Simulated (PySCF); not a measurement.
**Pu (plutonium, neutral) across methods**

[Rn] 5f6 7s2, high-spin 7F determinant. Calculation: PySCF 2.14, in cc-pVDZ-X2C (9s8p6d4f1g, 100 functions); the spin-free X2C one-electron Hamiltonian (Gaussian nucleus).

| method | E (hartree) | mean ε 7s α (eV) | mean ε 7s β (eV) | mean ε 5f α (eV) | Σ⟨r²⟩ (bohr²) | ⟨S²⟩ |
| --- | --- | --- | --- | --- | --- | --- |
| LDA | -29558.04 | -4.157 | -3.742 | -2.873 | 97.00 | 12.006 |
| PBE | -29575.13 | -3.974 | -3.550 | -2.810 | 98.03 | 12.009 |
| UHF | -29566.19287 | -5.232 | -4.906 | -9.363 | 103.4 | 12.013 |
| r2SCAN | -29574.28 | -4.044 | -3.562 | -3.106 | 99.54 | 12.019 |
| PBE0 | -29574.35 | -4.444 | -4.068 | -4.554 | 98.52 | 12.008 |

Spin-orbit coupling, absent here, splits the open shell strongly.
